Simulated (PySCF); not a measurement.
# Dy(NCS)2 at several levels of theory

Computed with PySCF 2.14.0 (density fitting, no spin-orbit coupling) at the geometry relaxed with PBE0:

```xyz
7
Dy(NCS)2 (singlet in the valence; each metal's 4f electrons, 10 of them, lie in its core potential, out of spins and levels)
Dy    0.0000    0.0000   -0.2973
N     2.2306    0.0000    0.3579
C     3.3721    0.0000    0.7257
S     4.8905    0.0000    1.2052
N    -2.2306    0.0000    0.3579
C    -3.3721    0.0000    0.7257
S    -4.8905    0.0000    1.2052
```

| level | basis | state | HOMO (eV) | gap (eV) | charge on Dy1 (e) | population of f-type functions on Dy1 (polarisation alone where 4f lies in the core) | dipole about the centre of mass (D) | largest force component (eV/Å) |
| --- | --- | --- | --- | --- | --- | --- | --- | --- |
| PBE0 | Dy lcecp-0-SVP with ECP56, N def2-SVP, C def2-SVP, S def2-SVP | singlet | – | – | 1.13 | 0.02 | 5.65 | 0.01 |
| M06-L | the same | singlet | – | – | 1.19 | 0.02 | 5.76 | 0.53 |
| r2SCAN | the same | singlet | – | – | 1.11 | 0.02 | 5.61 | 0.52 |

In the lcecp rows the 4f levels are missing from HOMO and gap, and the state counts the valence alone.

Charges are Mulliken's, which hang on the basis. The relaxation used the grid (50, 194), these runs (75, 302) or, all-electron (x2c bases, spin-free X2C Hamiltonian), (99, 590).

Problem. What does PBE0 with Dy lcecp-0-TZVP with ECP56, N def2-TZVP, C def2-TZVP, S def2-TZVP give here?

Solution. state singlet, charge on Dy1 (e) 1.44, population of f-type functions on Dy1 (polarisation alone where 4f lies in the core) 0.03, dipole about the centre of mass (D) 5.73, largest force component (eV/Å) 0.80. Time: 30 s on 2 threads of Arm Neoverse V1 (shared host), from free ions and atoms.

An lcecp potential fixes the number of 4f electrons, so in runs with it no electron can move into or out of that shell; real Dy(II) is rare or takes another configuration.
